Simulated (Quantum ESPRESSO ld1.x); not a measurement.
Results of a calculation; reference values are marked as such.
Fr VIII, configuration [Hg]. Code: ld1.x of Quantum ESPRESSO 7.5. Model: non-relativistic Kohn-Sham, LDA (Slater exchange, VWN5 correlation), spin-unpolarised, spherical densities, point nucleus; relativity is left out, which matters for an element this heavy.

Normalised radial functions P(r) = r R(r), r in bohr:

r              4s       5s
0.002125   0.2307   0.1125
0.002857   0.2898   0.1413
0.003811   0.3529   0.1721
0.005083   0.4151   0.2024
0.006779   0.4640   0.2262
0.009114   0.4787   0.2332
0.01216    0.4293   0.2089
0.01621    0.2847   0.1380
0.0218     0.0170   0.0070
0.02907   -0.3337  -0.1642
0.03878   -0.6646  -0.3245
0.05172   -0.7740  -0.3739
0.06954   -0.4366  -0.2014
0.09274    0.3179   0.1720
0.1237     1.0318   0.5047
0.1663     0.9502   0.4065
0.2218    -0.1753  -0.2012
0.2958    -1.5016  -0.7456
0.3946    -1.8914  -0.4885
0.5305    -1.2411   0.5217
0.7076    -0.4668   1.2734
0.9437    -0.0946   1.1786
1.269     -0.0084   0.5937
1.692     -0.0003   0.1714
2.257     0.0000   0.0254
3.01      0.0000   0.0016
4.047     0.0000   0.0000
5.398     0.0000   0.0000

4s: eigenvalue -975.22 eV, 3 radial nodes at r = 0.0221, 0.0831, 0.214 bohr, <r> = 0.394 bohr, 90 % of the charge inside 0.562 bohr. 5s: eigenvalue -256.80 eV, 4 radial nodes at r = 0.0221, 0.0822, 0.204, 0.461 bohr, <r> = 0.837 bohr, 90 % of the charge inside 1.18 bohr.

Timing: the run behind this needed 0.83 s of wall time on one thread (processor not recorded).
